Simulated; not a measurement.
Basis-set series for C4HF5 (`FC1=CC(F)(F)C1(F)F`). Total charge 0; spin multiplicity 1. Geometry: relaxed with PBE0-D4/def2-TZVP.

| functional | basis | functions | energy (Eh) | HOMO (eV) | LUMO (eV) |
| --- | --- | --- | --- | --- | --- |
| PBE0-D4 | def2-TZVPP | 293 | -651.81956 | -9.22 | -1.11 |
| PBE0-D4 | def2-QZVPP | 543 | -651.85230 | -9.27 | -1.18 |
| ωB97M-V | def2-TZVPP | 293 | -652.30355 | -11.47 | 1.14 |
| ωB97M-V | def2-QZVPP | 543 | -652.33412 | -11.52 | 1.02 |

Q: Give the rows for def2-SVP. (Estimate.)

A: The calculation gave: 
```
functional     basis  functions  energy (Eh)  HOMO (eV)  LUMO (eV)
   PBE0-D4  def2-SVP        131   -651.04263      -9.14      -1.01
   ωB97M-V  def2-SVP        131   -651.50999     -11.36       1.31
```

Positive LUMOs are unbound and depend on the basis.

Results of the Gaussian-basis code of the program.

Wall times of runs on this molecule (10 atoms): PBE0-D4/def2-SVP single point, 1.2 s; PBE0-D4/def2-TZVP vibrational analysis, 3.1 min. They ran on 4 threads of AMD EPYC 9R14. The hosts were shared with other jobs. The program was a development build.
